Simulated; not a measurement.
XC8 (charge +1): PBE0-D4/def2-TZVP single points on relaxed structures, gas phase. Each cluster is the lowest isomer that a short search found in that spin, judged at the geometry's level, and lower ones may exist. Core potentials for Nb, Ta, no spin–orbit coupling. HOMO and LUMO are taken over both spins. The structures are stationary points that may keep the symmetry of their start. Remarks come from the PBE and PBE0 runs and from stability tests at other levels; not every state was tested. HOMO above LUMO (over both spins in singlets and doublets, within one spin in higher multiplets; at PBE or PBE0), or a gap under 0.15 eV within one spin, warns that the state may not be the lowest or that an electron is smeared out.

```json
{"species": "NbC8⁺", "atoms": "9", "state": "singlet", "geometry": "PBE-D4/def2-SVP", "HOMO (eV)": "-10.44", "LUMO (eV)": "-7.97", "gap (eV)": "2.47", "point group (within 0.1 Å)": "Cs", "remarks": "restricted SCF unstable in HF"}
{"species": "C8S⁺", "atoms": "9", "state": "doublet", "geometry": "PBE0-D4/def2-SVP", "HOMO (eV)": "-11.31", "LUMO (eV)": "-9.77", "gap (eV)": "1.54", "point group (within 0.1 Å)": "C∞v", "remarks": "gap within one spin near zero"}
{"species": "TaC8⁺", "atoms": "9", "state": "singlet", "geometry": "PBE-D4/def2-SVP", "HOMO (eV)": "-10.29", "LUMO (eV)": "-8.18", "gap (eV)": "2.11", "point group (within 0.1 Å)": "Cs", "remarks": "restricted SCF unstable in HF"}
```

The gap (eV) runs from 1.54 (C8S⁺) to 2.47 (NbC8⁺).

Wall time of the runs with 9 atoms in the input, where recorded: PBE0-D4/def2-TZVP single point (3 runs), 8.5 to 52 s each; PBE-D4/def2-SVP relaxation (2 runs), 34 to 61 s each; PBE0-D4/def2-SVP relaxation, 62 s. They ran on 4 threads of various Arm Neoverse and Intel Xeon processors. This isn't a like-for-like benchmark. The hosts were shared, so the times are rough. The program was a development build.
